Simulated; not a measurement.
Reactions of `O=C=[N][Ge]([F])([F])[F]`.

Isolated molecules relaxed with PBE0-D4/def2-TZVP; ΔE leaves out vibrations. CCSD(T)/CBS is the MP2 limit (def2-TZVPP, def2-QZVPP) plus CCSD(T) − MP2 in def2-TZVPP, frozen cores. This one scheme is used for every species, atoms too. Functionals use def2-TZVPP. Open shells (•) are unrestricted, without spin–orbit coupling. Spin–orbit coupling would lower the free atoms: a little for C, F, O; clearly for Ge. Bonds to Ge, Se are less sure, by a few kJ/mol each and by 10 to 20 or more in all where they break to atoms, as the def2 sets lack core-valence functions. Scalar relativity is left out up to krypton. One conformer a species, not always the lowest.

```json
{"reaction": "`O=C=[N][Ge]([F])([F])[F]` + H₂Se → `[F][Ge]([F])([F])[SeH]` + `N=C=O`", "CCSD(T)/CBS(def2) (kJ/mol)": "?"}
{"reaction": "`O=C=[N][Ge]([F])([F])[F]` → C• + 3 F• + Ge• + N• + O•", "CCSD(T)/CBS(def2) (kJ/mol)": "3143"}
{"reaction": "`O=C=[N][Ge]([F])([F])[F]` + NH₃ → `[NH2][Ge]([F])([F])[F]` + `N=C=O`", "CCSD(T)/CBS(def2) (kJ/mol)": "13"}
{"reaction": "`O=C=[N][Ge]([F])([F])[F]` + H₂ → `[F][GeH]([F])[F]` + `N=C=O`", "CCSD(T)/CBS(def2) (kJ/mol)": "16"}
{"reaction": "`O=C=[N][Ge]([F])([F])[F]` + H–F → `[F][Ge]([F])([F])[F]` + `N=C=O`", "CCSD(T)/CBS(def2) (kJ/mol)": "?"}
{"reaction": "`O=C=[N][Ge]([F])([F])[F]` → `[F][Ge]([F])[F]`• + `[N]=C=O`•", "CCSD(T)/CBS(def2) (kJ/mol)": "447"}
{"reaction": "`O=C=[N][Ge]([F])([F])[F]` + HCl → `[F][Ge]([F])([F])[Cl]` + `N=C=O`", "CCSD(T)/CBS(def2) (kJ/mol)": "-19"}
{"reaction": "`O=C=[N][Ge]([F])([F])[F]` + H₂S → `[F][Ge]([F])([F])[SH]` + `N=C=O`", "CCSD(T)/CBS(def2) (kJ/mol)": "-7"}
```

Problem. Fill in the missing values. (An estimate is asked.)

Solution. The calculation gave: `O=C=[N][Ge]([F])([F])[F]` + H₂Se → `[F][Ge]([F])([F])[SeH]` + `N=C=O`: -18.5 kJ/mol; `O=C=[N][Ge]([F])([F])[F]` + H–F → `[F][Ge]([F])([F])[F]` + `N=C=O`: -4.6 kJ/mol.

Largest T1 diagnostic: 0.026, for `[N]=C=O`•, so its coupled-cluster energy is less sure.

Wall times of runs on species here (2 to 7 atoms): PBE0-D4/def2-TZVPP single point (16 runs), 0.05 to 3.2 s each on 2 to 4 threads; CCSD(T)/def2-QZVPP single point (9 runs), 0.15 to 28 s each on 2 threads, plus one NVIDIA H100 GPU for one of the runs; PBE0-D4/def2-TZVP relaxation (16 runs), 0.15 to 27 s each on 2 to 4 threads; PBE0-D4/def2-TZVP vibrational analysis (16 runs), 0.15 s to 1.7 min each on 2 to 4 threads. They ran on various AMD EPYC, Arm Neoverse and Intel Xeon processors (where recorded). Some hosts and some GPUs were shared, so the times are rough. The program was a development build.
